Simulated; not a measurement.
## Nudged elastic band run: AlF₃GeH₄O₂

Input file:

```yaml
crystal:
  periodic: [false, false, false]
  atoms:
    - { symbol: Ge, position_ang: [0.136153, -0.186236, 0.306403] }
    - { symbol: F, position_ang: [-0.070902, 0.575934, 1.810298] }
    - { symbol: F, position_ang: [1.543408, 0.255618, -0.531941] }
    - { symbol: F, position_ang: [-0.992585, 0.759801, -0.585351] }
    - { symbol: O, position_ang: [-0.786065, -1.701335, -0.194708] }
    - { symbol: H, position_ang: [-1.536081, -1.597018, -0.767223] }
    - { symbol: O, position_ang: [1.047767, -1.656102, 1.167283] }
    - { symbol: Al, position_ang: [0.105754, -3.160256, 0.637416] }
    - { symbol: H, position_ang: [0.865952, -4.034126, -0.426786] }
    - { symbol: H, position_ang: [-0.770055, -3.776515, 1.790415] }
    - { symbol: H, position_ang: [1.762253, -1.508967, 1.770193] }
basis:
  gaussian: { orbitals: def2-SVP }
hamiltonian:
  xc: hf
neb:
  order_check: false
  images: 5
  f_tol: 0.03
  max_iterations: 60
  final_atoms:
    - { symbol: Ge, position_ang: [0.15167308, -0.60203058, -0.55104163] }
    - { symbol: F, position_ang: [-1.13111027, -0.62843431, 2.50753481] }
    - { symbol: F, position_ang: [-0.28180802, -1.24937962, -2.05608061] }
    - { symbol: F, position_ang: [1.70842986, 0.03282851, -0.77777895] }
    - { symbol: O, position_ang: [-0.96020868, 0.60953469, -0.09000621] }
    - { symbol: H, position_ang: [-1.26173088, 0.59797909, 0.81157128] }
    - { symbol: O, position_ang: [0.26511821, -1.8903312, 0.59011364] }
    - { symbol: Al, position_ang: [0.97249487, -3.45710707, 0.77060612] }
    - { symbol: H, position_ang: [1.8339971, -4.02331016, -0.4070999] }
    - { symbol: H, position_ang: [0.66054356, -4.16567304, 2.13286149] }
    - { symbol: H, position_ang: [-0.65179984, -1.25327831, 2.04531896] }
  initial_path:
    images:
      - { positions_ang: [[0.136153, -0.186236, 0.306403], [-0.070902, 0.575934, 1.810298], [1.543408, 0.255618, -0.531941], [-0.992585, 0.759801, -0.585351], [-0.786065, -1.701335, -0.194708], [-1.536081, -1.597018, -0.767223], [1.047767, -1.656102, 1.167283], [0.105754, -3.160256, 0.637416], [0.865952, -4.034126, -0.426786], [-0.770055, -3.776515, 1.790415], [1.762253, -1.508967, 1.770193]] }
      - { positions_ang: [[0.09998734, -0.12313317, 0.205439], [-0.03118037, 0.38377035, 1.88466638], [1.5641749, 0.16010505, -0.54529381], [-0.90798438, 0.97057234, -0.57211882], [-0.8052794, -1.60802445, -0.32301248], [-1.45759658, -1.69078809, -0.44593496], [1.05787624, -1.65812019, 0.99239017], [0.21635837, -3.21435624, 0.65022392], [0.91090891, -4.1546294, -0.38667356], [-0.74237141, -3.75260055, 1.75601861], [1.40070539, -1.34199765, 1.76029456]] }
      - { positions_ang: [[0.06382168, -0.06003034, 0.104475], [0.00854125, 0.19160671, 1.95903477], [1.58494179, 0.0645921, -0.55864661], [-0.82338375, 1.18134369, -0.55888665], [-0.82449381, -1.51471391, -0.45131696], [-1.37911217, -1.78455819, -0.12464692], [1.06798548, -1.66013838, 0.81749734], [0.32696274, -3.26845649, 0.66303183], [0.95586582, -4.2751328, -0.34656113], [-0.71468782, -3.7286861, 1.72162221], [1.03915777, -1.17502829, 1.75039612]] }
      - { positions_ang: [[0.02765602, 0.00307249, 0.00351099], [0.04826288, -0.00055694, 2.03340315], [1.60570869, -0.03092084, -0.57199942], [-0.73878313, 1.39211503, -0.54565447], [-0.84370821, -1.42140336, -0.57962145], [-1.30062775, -1.87832828, 0.19664112], [1.07809472, -1.66215657, 0.64260451], [0.43756712, -3.32255673, 0.67583975], [1.00082273, -4.3956362, -0.30644869], [-0.68700423, -3.70477165, 1.68722582], [0.67761016, -1.00805894, 1.74049768]] }
      - { positions_ang: [[0.06899504, -0.19862853, -0.18133988], [-0.34486151, -0.2098494, 2.19144704], [0.97653645, -0.43707377, -1.06669315], [0.07695453, 0.93901953, -0.6230293], [-0.8825417, -0.74442401, -0.41641637], [-1.28766212, -1.05289249, 0.40161784], [0.80710255, -1.73821478, 0.62510755], [0.61587637, -3.36740684, 0.70742854], [1.27854752, -4.27152752, -0.33999909], [-0.23782163, -3.85840545, 1.83577104], [0.23447349, -1.08979873, 1.84210477]] }
      - { positions_ang: [[0.11033406, -0.40032956, -0.36619075], [-0.73798589, -0.41914186, 2.34949093], [0.34736422, -0.8432267, -1.56138688], [0.8926922, 0.48592402, -0.70040412], [-0.92137519, -0.06744466, -0.25321129], [-1.2746965, -0.2274567, 0.60659456], [0.53611038, -1.81427299, 0.6076106], [0.79418562, -3.41225696, 0.73901733], [1.55627231, -4.14741884, -0.37354949], [0.21136097, -4.01203924, 1.98431627], [-0.20866317, -1.17153852, 1.94371186]] }
      - { positions_ang: [[0.15167308, -0.60203058, -0.55104163], [-1.13111027, -0.62843431, 2.50753481], [-0.28180802, -1.24937962, -2.05608061], [1.70842986, 0.03282851, -0.77777895], [-0.96020868, 0.60953469, -0.09000621], [-1.26173088, 0.59797909, 0.81157128], [0.26511821, -1.8903312, 0.59011364], [0.97249487, -3.45710707, 0.77060612], [1.8339971, -4.02331016, -0.4070999], [0.66054356, -4.16567304, 2.13286149], [-0.65179984, -1.25327831, 2.04531896]] }
```

Command:

```bash
$ dft run input.yaml --threads 4 --pin off --max-ram 5120MiB --backend cpu --events-out ev --progress --plain --runs-dir out
```

Output, in part (warnings, iteration lines):

```
NEB end point (image 0): max|allowed force component| = 2.787e-3 eV/Å (the criterion of neb.relax_end_points is 1.000e-2)
NEB end point (image 6): max|allowed force component| = 2.227e-2 eV/Å (the criterion of neb.relax_end_points is 1.000e-2)
NEB iter   1: max|band force component| = 1.470e2 eV/Å  barrier→ = 50.5537 eV  barrier← = 49.3920 eV  Δτ_max = 0.2000 Å  (246 SCF iters)
NEB iter   2: max|band force component| = 4.215e1 eV/Å  barrier→ = 21.4185 eV  barrier← = 20.2568 eV  Δτ_max = 0.2000 Å  (193 SCF iters)
NEB iter   3: max|band force component| = 2.312e1 eV/Å  barrier→ = 9.2759 eV  barrier← = 8.1142 eV  Δτ_max = 0.1998 Å  (180 SCF iters)
NEB iter   4: max|band force component| = 1.085e1 eV/Å  barrier→ = 4.1443 eV  barrier← = 2.9825 eV  Δτ_max = 0.1985 Å  (176 SCF iters)
NEB iter   5: max|band force component| = 4.702e0 eV/Å  barrier→ = 2.6331 eV  barrier← = 1.4714 eV  Δτ_max = 0.1991 Å  (174 SCF iters)
NEB iter   6: max|band force component| = 1.904e0 eV/Å  barrier→ = 2.3345 eV  barrier← = 1.1727 eV  Δτ_max = 0.1990 Å  (176 SCF iters)
NEB iter   7: max|band force component| = 1.391e0 eV/Å  barrier→ = 2.0107 eV  barrier← = 0.8490 eV  Δτ_max = 0.1991 Å  (168 SCF iters)
NEB iter   8: max|band force component| = 1.025e0 eV/Å  barrier→ = 1.7560 eV  barrier← = 0.5943 eV  Δτ_max = 0.2000 Å  (168 SCF iters)
NEB iter   9: max|band force component| = 7.040e-1 eV/Å  barrier→ = 1.5738 eV  barrier← = 0.4121 eV  Δτ_max = 0.2000 Å  (166 SCF iters)
NEB iter  10: max|band force component| = 4.858e-1 eV/Å  barrier→ = 1.4689 eV  barrier← = 0.3071 eV  CI = image 3  Δτ_max = 0.1989 Å  (165 SCF iters)
NEB iter  11: max|band force component| = 1.575e0 eV/Å  barrier→ = 1.5992 eV  barrier← = 0.4375 eV  CI = image 3  Δτ_max = 0.1005 Å  (165 SCF iters)
NEB iter  12: max|band force component| = 1.390e0 eV/Å  barrier→ = 1.6294 eV  barrier← = 0.4677 eV  CI = image 3  Δτ_max = 0.2000 Å  (169 SCF iters)
NEB iter  13: max|band force component| = 1.607e0 eV/Å  barrier→ = 1.6388 eV  barrier← = 0.4771 eV  CI = image 3  Δτ_max = 0.2000 Å  (165 SCF iters)
NEB iter  14: max|band force component| = 1.097e0 eV/Å  barrier→ = 1.6690 eV  barrier← = 0.5073 eV  CI = image 3  Δτ_max = 0.2000 Å  (165 SCF iters)
NEB iter  15: max|band force component| = 1.085e0 eV/Å  barrier→ = 1.7307 eV  barrier← = 0.5690 eV  CI = image 3  Δτ_max = 0.1980 Å  (165 SCF iters)
NEB iter  16: max|band force component| = 1.091e0 eV/Å  barrier→ = 1.8665 eV  barrier← = 0.7048 eV  CI = image 3  Δτ_max = 0.1994 Å  (165 SCF iters)
NEB iter  17: max|band force component| = 1.418e0 eV/Å  barrier→ = 2.0563 eV  barrier← = 0.8945 eV  CI = image 3  Δτ_max = 0.1000 Å  (167 SCF iters)
NEB iter  18: max|band force component| = 1.428e0 eV/Å  barrier→ = 2.1230 eV  barrier← = 0.9613 eV  CI = image 3  Δτ_max = 0.1968 Å  (167 SCF iters)
NEB iter  19: max|band force component| = 1.377e0 eV/Å  barrier→ = 2.2284 eV  barrier← = 1.0667 eV  CI = image 3  Δτ_max = 0.1974 Å  (168 SCF iters)
NEB iter  20: max|band force component| = 1.286e0 eV/Å  barrier→ = 2.2631 eV  barrier← = 1.1014 eV  CI = image 3  Δτ_max = 0.2000 Å  (168 SCF iters)
NEB iter  21: max|band force component| = 1.727e0 eV/Å  barrier→ = 2.1913 eV  barrier← = 1.0296 eV  CI = image 3  Δτ_max = 0.1985 Å  (168 SCF iters)
NEB iter  22: max|band force component| = 2.204e0 eV/Å  barrier→ = 2.2476 eV  barrier← = 1.0859 eV  CI = image 3  Δτ_max = 0.1994 Å  (168 SCF iters)
NEB iter  23: max|band force component| = 2.250e0 eV/Å  barrier→ = 2.1739 eV  barrier← = 1.0122 eV  CI = image 3  Δτ_max = 0.1994 Å  (167 SCF iters)
NEB iter  24: max|band force component| = 1.596e0 eV/Å  barrier→ = 2.0537 eV  barrier← = 0.8920 eV  CI = image 3  Δτ_max = 0.1978 Å  (171 SCF iters)
NEB iter  25: max|band force component| = 1.632e0 eV/Å  barrier→ = 2.0072 eV  barrier← = 0.8454 eV  CI = image 3  Δτ_max = 0.2000 Å  (169 SCF iters)
NEB iter  26: max|band force component| = 2.047e0 eV/Å  barrier→ = 2.0636 eV  barrier← = 0.9019 eV  CI = image 3  Δτ_max = 0.2000 Å  (169 SCF iters)
NEB iter  27: max|band force component| = 2.118e0 eV/Å  barrier→ = 2.0919 eV  barrier← = 0.9302 eV  CI = image 3  Δτ_max = 0.2000 Å  (168 SCF iters)
NEB iter  28: max|band force component| = 2.513e0 eV/Å  barrier→ = 2.0556 eV  barrier← = 0.8939 eV  CI = image 3  Δτ_max = 0.1000 Å  (168 SCF iters)
NEB iter  29: max|band force component| = 1.884e0 eV/Å  barrier→ = 2.0437 eV  barrier← = 0.8820 eV  CI = image 3  Δτ_max = 0.2000 Å  (171 SCF iters)
NEB iter  30: max|band force component| = 1.740e0 eV/Å  barrier→ = 2.0022 eV  barrier← = 0.8405 eV  CI = image 3  Δτ_max = 0.2000 Å  (168 SCF iters)
NEB iter  31: max|band force component| = 1.671e0 eV/Å  barrier→ = 1.9364 eV  barrier← = 0.7746 eV  CI = image 3  Δτ_max = 0.2000 Å  (167 SCF iters)
NEB iter  32: max|band force component| = 1.556e0 eV/Å  barrier→ = 1.8550 eV  barrier← = 0.6933 eV  CI = image 3  Δτ_max = 0.2000 Å  (170 SCF iters)
NEB iter  33: max|band force component| = 1.402e0 eV/Å  barrier→ = 1.7514 eV  barrier← = 0.5897 eV  CI = image 3  Δτ_max = 0.2000 Å  (167 SCF iters)
NEB iter  34: max|band force component| = 1.233e0 eV/Å  barrier→ = 1.6397 eV  barrier← = 0.4780 eV  CI = image 3  Δτ_max = 0.2000 Å  (165 SCF iters)
NEB iter  35: max|band force component| = 1.212e0 eV/Å  barrier→ = 1.5007 eV  barrier← = 0.3390 eV  CI = image 3  Δτ_max = 0.2000 Å  (171 SCF iters)
NEB iter  36: max|band force component| = 1.780e0 eV/Å  barrier→ = 1.4408 eV  barrier← = 0.2790 eV  CI = image 4  Δτ_max = 0.2000 Å  (174 SCF iters)
NEB iter  37: max|band force component| = 1.891e0 eV/Å  barrier→ = 1.5984 eV  barrier← = 0.4367 eV  CI = image 4  Δτ_max = 0.1004 Å  (170 SCF iters)
NEB iter  38: max|band force component| = 1.716e0 eV/Å  barrier→ = 1.6292 eV  barrier← = 0.4675 eV  CI = image 4  Δτ_max = 0.1002 Å  (170 SCF iters)
NEB iter  39: max|band force component| = 1.700e0 eV/Å  barrier→ = 1.6329 eV  barrier← = 0.4712 eV  CI = image 4  Δτ_max = 0.2000 Å  (168 SCF iters)
NEB iter  40: max|band force component| = 1.321e0 eV/Å  barrier→ = 1.6241 eV  barrier← = 0.4624 eV  CI = image 4  Δτ_max = 0.1991 Å  (166 SCF iters)
NEB iter  41: max|band force component| = 1.467e0 eV/Å  barrier→ = 1.8147 eV  barrier← = 0.6530 eV  CI = image 4  Δτ_max = 0.2000 Å  (165 SCF iters)
NEB iter  42: max|band force component| = 7.953e-1 eV/Å  barrier→ = 1.5520 eV  barrier← = 0.3903 eV  CI = image 4  Δτ_max = 0.2000 Å  (163 SCF iters)
NEB iter  43: max|band force component| = 7.181e-1 eV/Å  barrier→ = 1.5787 eV  barrier← = 0.4170 eV  CI = image 4  Δτ_max = 0.1992 Å  (165 SCF iters)
NEB iter  44: max|band force component| = 7.733e-1 eV/Å  barrier→ = 1.5424 eV  barrier← = 0.3807 eV  CI = image 4  Δτ_max = 0.2000 Å  (166 SCF iters)
NEB iter  45: max|band force component| = 8.670e-1 eV/Å  barrier→ = 1.4998 eV  barrier← = 0.3381 eV  CI = image 4  Δτ_max = 0.1001 Å  (166 SCF iters)
NEB iter  46: max|band force component| = 6.805e-1 eV/Å  barrier→ = 1.4746 eV  barrier← = 0.3129 eV  CI = image 4  Δτ_max = 0.0998 Å  (171 SCF iters)
NEB iter  47: max|band force component| = 7.781e-1 eV/Å  barrier→ = 1.4600 eV  barrier← = 0.2983 eV  CI = image 4  Δτ_max = 0.1996 Å  (168 SCF iters)
NEB iter  48: max|band force component| = 7.330e-1 eV/Å  barrier→ = 1.4548 eV  barrier← = 0.2931 eV  CI = image 4  Δτ_max = 0.1995 Å  (169 SCF iters)
NEB iter  49: max|band force component| = 8.747e-1 eV/Å  barrier→ = 1.4417 eV  barrier← = 0.2800 eV  CI = image 4  Δτ_max = 0.1993 Å  (166 SCF iters)
NEB iter  50: max|band force component| = 8.113e-1 eV/Å  barrier→ = 1.4853 eV  barrier← = 0.3235 eV  CI = image 4  Δτ_max = 0.2000 Å  (167 SCF iters)
NEB iter  51: max|band force component| = 5.457e-1 eV/Å  barrier→ = 1.4406 eV  barrier← = 0.2788 eV  CI = image 4  Δτ_max = 0.2000 Å  (164 SCF iters)
NEB iter  52: max|band force component| = 1.102e0 eV/Å  barrier→ = 1.4886 eV  barrier← = 0.3269 eV  CI = image 4  Δτ_max = 0.1016 Å  (171 SCF iters)
NEB iter  53: max|band force component| = 4.017e-1 eV/Å  barrier→ = 1.4747 eV  barrier← = 0.3130 eV  CI = image 4  Δτ_max = 0.2000 Å  (169 SCF iters)
NEB iter  54: max|band force component| = 6.008e-1 eV/Å  barrier→ = 1.4399 eV  barrier← = 0.2782 eV  CI = image 4  Δτ_max = 0.1008 Å  (171 SCF iters)
NEB iter  55: max|band force component| = 6.912e-1 eV/Å  barrier→ = 1.4364 eV  barrier← = 0.2747 eV  CI = image 4  Δτ_max = 0.0502 Å  (171 SCF iters)
NEB iter  56: max|band force component| = 4.157e-1 eV/Å  barrier→ = 1.4286 eV  barrier← = 0.2669 eV  CI = image 4  Δτ_max = 0.0503 Å  (178 SCF iters)
NEB iter  57: max|band force component| = 3.253e-1 eV/Å  barrier→ = 1.4209 eV  barrier← = 0.2592 eV  CI = image 4  Δτ_max = 0.0502 Å  (176 SCF iters)
NEB iter  58: max|band force component| = 2.597e-1 eV/Å  barrier→ = 1.4125 eV  barrier← = 0.2508 eV  CI = image 4  Δτ_max = 0.0503 Å  (176 SCF iters)
NEB iter  59: max|band force component| = 3.358e-1 eV/Å  barrier→ = 1.4017 eV  barrier← = 0.2400 eV  CI = image 4  Δτ_max = 0.0251 Å  (176 SCF iters)
NEB iter  60: max|band force component| = 3.071e-1 eV/Å  barrier→ = 1.3962 eV  barrier← = 0.2345 eV  CI = image 4  Δτ_max = 0.0504 Å  (178 SCF iters)
Error: NEB band did not converge after 60 iterations: max|band force component| = 3.07e-1 eV/Å (threshold 3.0e-2); raise `neb.max_iterations` in a new run, which can start from the last band evaluated (`neb.initial_path`, with `crystal.atoms` and `neb.final_atoms` set to its first and last images), …
```

The run ended unconverged. The band didn't meet its force threshold, so its energies are provisional: the largest band force was still 0.31 eV/Å, and over the last iterations the top moved between 1.40 and 1.41 eV. Neighbouring images lie up to 4.4 Å apart, so the band is torn or far too coarse. The orbitals stay closed-shell, which can raise the energy where a bond breaks towards radicals; this wasn't checked here.

Final band (atoms are numbered from 1 in the order of the input):

| image | path coordinate (Å) | energy (eV) | Ge1–F2 (Å) | O5–Al8 (Å) | O7–H11 (Å) |
| --- | --- | --- | --- | --- | --- |
| 0 | 0.00 | 0.00 | 1.70 | 1.90 | 0.95 |
| 1 | 4.40 | 0.69 | 1.70 | 3.22 | 0.95 |
| 2 | 8.80 | 0.96 | 1.70 | 4.29 | 0.95 |
| 3 | 13.25 | 0.52 | 1.68 | 3.94 | 0.95 |
| 4 | 17.67 | 1.40 | 3.05 | 4.16 | 1.79 |
| 5 | 19.42 | 1.22 | 3.11 | 4.48 | 1.86 |
| 6 | 21.17 | 1.16 | 3.32 | 4.58 | 1.83 |

The run took 8.6 min on 4 threads of Arm Neoverse V1, with other jobs on the host, peak memory 0.41 GiB.
